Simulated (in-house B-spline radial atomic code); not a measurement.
Ionisation energies with and without relativity, with size and susceptibility from the Dirac run. Dirac energy differences include first-order Breit, QED and recoil terms. NIST's values go from ground level to ground level; the uncertainty of those that are theory runs from under 0.1 % in few-electron ions to several per cent in heavy many-electron ones. Computed with a B-spline radial code for spherical atoms: non-relativistic Hartree-Fock and Dirac-Hartree-Fock, averages of the configuration (point nuclei without relativity, finite nuclei with it).

| ion | configuration | configuration after | ionisation non-relativistic (eV) | ionisation Dirac Breit and QED (eV) | tabulated value (eV) | radius at density 0.001 (bohr) | diamagnetic susceptibility (10⁻⁶ cm³/mol) |
| --- | --- | --- | --- | --- | --- | --- | --- |
| Be+ | [He] 2s1 | 1s2 | 18.125 | 18.127 | 18.21115 | 3.455 | -5.1893 |
| Mg+ | [Ne] 3s1 | [He] 2s2 2p6 | ? | ? | ? | ? | ? |
| Ca+ | [Ar] 4s1 | [Ne] 3s2 3p6 | ? | ? | ? | ? | ? |
| Sr+ | [Kr] 5s1 | [Ar] 3d10 4s2 4p6 | 10.288 | 10.438 | 11.03028 | 4.523 | -35.65 |
| Ba+ | [Xe] 6s1 | [Kr] 4d10 5s2 5p6 | 9.061 | 9.359 | 10.00383 | 4.752 | -53.613 |
| Ra+ | [Rn] 7s1 | [Xe] 4f14 5d10 6s2 6p6 | 8.544 | 9.436 | 10.14718 | 4.824 | -64.513 |

**Question.** Fill in the row of Mg+.

**Answer.** ionisation non-relativistic (eV): 14.721; ionisation Dirac Breit and QED (eV): 14.741; tabulated value (eV): 15.03527; radius at density 0.001 (bohr): 3.841; diamagnetic susceptibility (10⁻⁶ cm³/mol): -11.065.

**Question.** Fill in the row of Ca+.

**Answer.** ionisation non-relativistic (eV): 11.311; ionisation Dirac Breit and QED (eV): 11.352; tabulated value (eV): 11.87172; radius at density 0.001 (bohr): 4.349; diamagnetic susceptibility (10⁻⁶ cm³/mol): -24.609.

Time and hardware: 24 timed runs behind this took 0.01 to 1.7 s of wall time each (median 0.24 s), on one thread (processor not recorded).
